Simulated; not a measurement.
Reactions of CH3InO, SMILES `O=[CH][InH2]`.

Isolated molecules relaxed with PBE0-D4/def2-TZVP; ΔE leaves out vibrations. CCSD(T)/CBS adds triple-zeta CCSD(T) − MP2 to the extrapolated MP2 energy (def2 sets, frozen cores). This one scheme is used for every species. Elements past krypton have def2 core potentials. For I, In outer-core shells are correlated without core-valence functions, which leaves a few kJ/mol of doubt a bond. Each species was taken in one conformer, which may not be the lowest. Close contacts that the SMILES don't draw, and that count in the energies: S···B 2.08 Å in `B[SiH](F)S`; S···B 2.09 Å in `B[SiH](F)[S][InH2]`.

(1) Order these by ΔE at CCSD(T)/CBS, lowest first. (Best estimate.)
A. `O=[CH][InH2]` + `B[SiH](F)S` → `B[SiH](F)[S][InH2]` + `C=O`
B. `O=[CH][InH2]` + H₂O → `[OH][InH2]` + `C=O`
C. `O=[CH][InH2]` + `OC(F)(F)F` → `O=COC(F)(F)F` + `[InH3]`
D. `O=[CH][InH2]` + NH₃ → `[NH2][InH2]` + `C=O`
E. `O=[CH][InH2]` + HI → `[InH2][I]` + `C=O`
F. `O=[CH][InH2]` + `B[SiH2]C` → `B[SiH2][CH2][InH2]` + `C=O`

Largest T1 diagnostic: 0.017, for `O=[CH][InH2]`.

Results:

(1) E (-191.6 kJ/mol), A (-176.9 kJ/mol), B (-70.4 kJ/mol), D (-52.2 kJ/mol), F (-29.0 kJ/mol), C (-20.9 kJ/mol).

Wall-clock times of runs on species here (2 to 12 atoms): PBE0-D4/def2-TZVP relaxation (15 runs), 0.8 s to 1.7 min each; PBE0-D4/def2-TZVP vibrational analysis (14 runs), 0.8 s to 3.6 min each. They ran on 2 to 4 threads of various AMD EPYC, Arm Neoverse and Intel Xeon processors (where recorded). Some hosts were shared, so the times are rough. The program was a development build.
